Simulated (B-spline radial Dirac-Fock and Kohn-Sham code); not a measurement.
Model: Dirac-Fock (average of configuration) total-energy differences with a finite nucleus, the Breit interaction including its frequency dependence, and self-energy and vacuum-polarisation corrections. Program: a radial finite-basis atomic code. Free atoms and ions in their tabulated ground configurations, energies from the vacuum level.

Q: Order these levels by binding energy, lowest first.
A. Mn⁴⁺ 1s
B. Md³⁺ 3d5/2
C. Md²⁺ 3p1/2
D. Ra⁵⁺ 3p1/2
E. Sm²⁺ 2p3/2
F. In⁵⁺ 2p3/2

A: F (3815.0 eV), D (4551.8 eV), B (4657.0 eV), A (6616.1 eV), E (6734.6 eV), C (7028.6 eV).

Values without a named source are computed, but for edge energies of neutral atoms, which are taken from tables.
